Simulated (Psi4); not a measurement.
C₄H₁₀N (SMILES CC(C)(C)[NH]), doublet, geometry from GFN2-xTB. Base run: B3LYP/STO-3G run with Psi4 1.11.

Here is a job for Psi4.
```
memory 2 GB

molecule {
0 2
  C     0.19015195    1.21024700   -0.90299999
  C     0.03242255    0.04208387    0.08152079
  C     0.52550450   -1.26421204   -0.61543363
  C    -1.44634897   -0.16396132    0.45490665
  N     0.77388566    0.15688990    1.26245358
  H    -0.40178292    1.04011783   -1.79922751
  H    -0.14568609    2.13415615   -0.43541975
  H     1.23304723    1.32920529   -1.19355765
  H     0.43150083   -2.09978383    0.07115875
  H    -0.08013764   -1.44392391   -1.49952948
  H     1.56825145   -1.15958780   -0.90388770
  H    -1.52798287   -0.95846955    1.19019740
  H    -1.84204757    0.74969235    0.89091934
  H    -2.02909234   -0.42089903   -0.42560978
  H     1.56635023    0.78631822    1.15981821
}

set basis sto-3g
set reference uks

energy('b3lyp')
print_variables()
```

Variants of this job, named by their change:

```
change                                            ΔE vs base (eV)  point group used  SCF cycles
------------------------------------------------  ---------------  ----------------  ----------
base                                                         0.00                c1           8
molecule keys = symmetry c1                                  0.00                c1           8
molecule keys = no_reorient                                  0.00                c1           8
molecule keys = symmetry c1, no_reorient, no_com             0.00                c1           8
jitter_ang = 0.002                                          -0.02                c1           8
```

Open shells are given as the SCF converged; they aren't shown to be the lowest states, and a large step between rows can be another state.
